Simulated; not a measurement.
The numbers below are computed, except where a source is named.
Question: The mean radii <r> (bohr) of the occupied orbitals of an atom or ion are listed with their occupations. Code: a radial shooting solver on a logarithmic mesh with Libxc functionals. Model: scalar-relativistic Kohn-Sham, LDA (Slater exchange, VWN5 correlation), spin-polarised, spherical densities, finite nucleus; Fermi nuclear charge, rms radius of each element as measured or else 0.836 A^(1/3) + 0.57 fm.

| orbital | occ. | <r> |
|---|---|---|
| 1s up | 1 | 0.01361 |
| 1s down | 1 | 0.01361 |
| 2s up | 1 | 0.05521 |

Name the element and its charge. Open shells, if any, are filled with parallel spins first.

Answer: Z = 92, uranium, charge +89: U89+ in [He] 2s1. The 1s radius gives Z: for a bare nucleus <r> = (2 gamma + 1)/(2Z) with gamma = sqrt(1 - (Z/c)^2), 0.01349 bohr for Z = 92, and screening makes it slightly larger (0.01361 here). The occupations add up to 3, and the charge is Z minus that.

The calculation behind this took 0.05 s on one thread (processor not recorded).
